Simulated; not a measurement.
`CO[SiH](F)SC` + H₂ → `CO[SiH2]SC` + H–F  (hydrogenolysis of the Si–F bond)

Program: an electronic-structure code. Geometries: PBE0-D4/def2-TZVP. ΔE: electronic, gas phase. CBS: MP2 limit from def2 TZ/QZ plus the TZ coupled-cluster correction, frozen cores. This one scheme is used for every species. Each species was taken in one conformer, which may not be the lowest.

`CO[SiH](F)SC`:

Cartesian coordinates in Å:
```
C -1.820 -1.766 -0.256
O -1.683 -0.627 0.571
Si -0.578 0.547 0.448
F -0.746 1.374 -0.911
S 1.356 -0.304 0.452
C 2.315 1.162 -0.040
H -2.426 -2.499 0.278
H -2.324 -1.502 -1.189
H -0.850 -2.213 -0.491
H -0.826 1.501 1.544
H 3.359 0.853 -0.069
H 2.015 1.508 -1.027
H 2.208 1.965 0.689
```

H₂:

Z-matrix (Å, degrees):
```
H
H 1 0.746
```

`CO[SiH2]SC`:

```xyz
13

C     1.965   -0.722   -0.402
O     1.304    0.508   -0.198
Si   -0.103    0.901   -0.942
S    -1.693   -0.425   -0.485
C    -1.851   -0.094    1.296
H     1.317   -1.569   -0.152
H     2.292   -0.829   -1.443
H     2.844   -0.746    0.243
H    -0.400    2.270   -0.460
H     0.020    0.827   -2.422
H    -2.659   -0.724    1.666
H    -2.104    0.950    1.476
H    -0.933   -0.349    1.824
```

H–F:

Z-matrix (Å, degrees):
```
F
H 1 0.920
```

```
       species  CCSD(T)/def2-TZVPP energy (Eh)
`CO[SiH](F)SC`                      -942.07545
            H₂                        -1.17233
  `CO[SiH2]SC`                      -842.85441
           H–F                      -100.34454
```

(1) Work out ΔE.

Largest T1 diagnostic among the species: 0.011.

Results:

(1) ΔE = (-842.85441) + (-100.34454) − (-942.07545) − (-1.17233) = 0.04883 Eh = +128.2 kJ/mol. CCSD(T)/CBS gives +129.8 kJ/mol.

Wall times of runs on species here (2 to 13 atoms): PBE0-D4/def2-TZVP vibrational analysis (3 runs), 0.15 s to 2.5 min each on 2 threads, plus one NVIDIA H100 GPU for one of the runs; PBE0-D4/def2-TZVP relaxation (4 runs), 0.15 to 40 s each on 2 threads, plus one NVIDIA H100 GPU for 2 of the runs. The processor was AMD EPYC 7R13 (where recorded). Some hosts and some GPUs were shared with other jobs. The program was a development build.
